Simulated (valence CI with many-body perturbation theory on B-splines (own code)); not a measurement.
**Fr XV: what the settings do**

Calculated by relativistic CI+MBPT: five valence electrons over a frozen Dirac-Fock core [Xe] 4f14, a basis of 6 s, 6 p, 5 d, 5 f, 1 g functions for each j, with the one-electron correlation potential Σ1, the two-electron term Σ2, the three-electron term Σ3, Breit, model QED; selected CI, second order for the rest, scaled by the run's own slope (own B-spline code, finite nucleus).

No measured levels were compared; by estimate terms of the open shell hold to 2 to 4 % of their energy, and close levels can change places. Only levels of the ground parity were solved; by the run's estimate the other parity begins above the list, which can be wrong where configurations are misplaced.

The reference run has the lowest level (5d3/2^4 5d5/2) J=5/2 and an ionisation energy of 294.053 eV. Its largest variational space holds 9998 state functions.

Levels are named by their leading jj configuration (3d3/2^4 stands for four electrons in 3d with j = 3/2), which in mixed levels can hold well under half, so a name can repeat and another be missing. Letters in brackets count levels of one name in rising energy.

Changed runs:
A. Breit term on → off; QED terms on → off
B. scale of Σ1 1 → 0
C. three-electron term on → off; scale of Σ1 1 → 0
D. scale of Σ2 1 → -1 (bad on purpose)

Excitation energies of the reference run in cm⁻¹, and shifts in cm⁻¹:

| Level | Reference | A | B | C | D |
| --- | --- | --- | --- | --- | --- |
| (5d3/2^3 5d5/2^2) J=5/2 [a] | 32568 | +493 | -781 | -821 | +139 |
| (5d3/2^3 5d5/2^2) J=7/2 [a] | 50613 | +560 | -864 | -564 | +1860 |
| (5d3/2^3 5d5/2^2) J=3/2 [a] | 52368 | +516 | -866 | -419 | -518 |
| (5d3/2^3 5d5/2^2) J=11/2 | 54636 | +657 | -895 | -665 | +3781 |
| (5d3/2^3 5d5/2^2) J=9/2 | 59310 | +643 | -953 | -621 | +3060 |
| (5d3/2^3 5d5/2^2) J=5/2 [b] | 61692 | +660 | -1050 | -651 | +1169 |
| (5d3/2^3 5d5/2^2) J=1/2 | 64728 | +627 | -1042 | -531 | -1168 |
| (5d3/2^3 5d5/2^2) J=7/2 [b] | 70950 | +592 | -943 | -88 | +2575 |
| (5d3/2^2 5d5/2^3) J=5/2 [a] | 83647 | +1043 | -1671 | -1379 | -1491 |
| (5d3/2^3 5d5/2^2) J=3/2 [b] | 88010 | +704 | -1197 | -478 | -1930 |
| (5d3/2^2 5d5/2^3) J=7/2 [a] | 92434 | +1194 | -1860 | -1465 | +762 |
| (5d3/2^2 5d5/2^3) J=11/2 | 95374 | +1274 | -1887 | -1640 | +3557 |
| Ionisation energy (eV) | 294.053 | +0.013 | -1.819 | -1.846 | -3.286 |

Cost: 4 timed runs behind this needed 61 to 64 s of wall time each, on one thread of AMD EPYC 9R45 (Zen 5). The hosts were shared, so the times are rough.
